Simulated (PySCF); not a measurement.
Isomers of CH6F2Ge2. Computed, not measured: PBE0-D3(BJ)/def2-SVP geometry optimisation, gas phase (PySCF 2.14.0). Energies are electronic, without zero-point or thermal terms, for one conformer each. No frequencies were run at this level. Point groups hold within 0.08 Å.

Question: Rank from lowest to highest electronic energy at this level (kJ/mol).
A. `[F][Ge]([GeH3])([CH3])[F]`
B. `[F:1][GeH2:2][C@H:3]([F:4])[GeH3:5]` with F1–Ge2–C3–F4 162°

Answer: A (0.0), B (235.8).

```csv
SMILES,E (Eh),E rel (kJ/mol),dipole (D),point group,"A, B, C (MHz)"
[CH3][Ge]([F])([F])[GeH3],-4394.03192,0.0,3.15,Cs,"3228, 1124, 1113"
[F][GeH2][C@H](F)[GeH3],-4393.94210,235.8,0.94,C1,"3040, 1068, 824.1"
```

Q: How do the relative energies change in single points at B3LYP/pcSseg-1 (no added dispersion term) on the same geometries?

A: 
```tsv
SMILES	PBE0-D3(BJ)/def2-SVP (kJ/mol)	B3LYP/pcSseg-1 (kJ/mol)	shift
[CH3][Ge]([F])([F])[GeH3]	0.0	0.0	0.0
[F][GeH2][C@H](F)[GeH3]	235.8	240.5	+4.7
```

Each column counts from its own lowest isomer. The order is unchanged; the largest shift is 4.7 kJ/mol.

Wall-clock times with 11 atoms in the input: B3LYP/pcSseg-1 NMR shielding (2 runs), 12 to 21 s each; PBE0-D3(BJ)/def2-SVP geometry optimisation (2 runs), 2 to 3.5 min each. They ran on one thread of Arm Neoverse V2 (where recorded). Each time covers all that its run computed. Some hosts were shared with other jobs, which can slow a run.
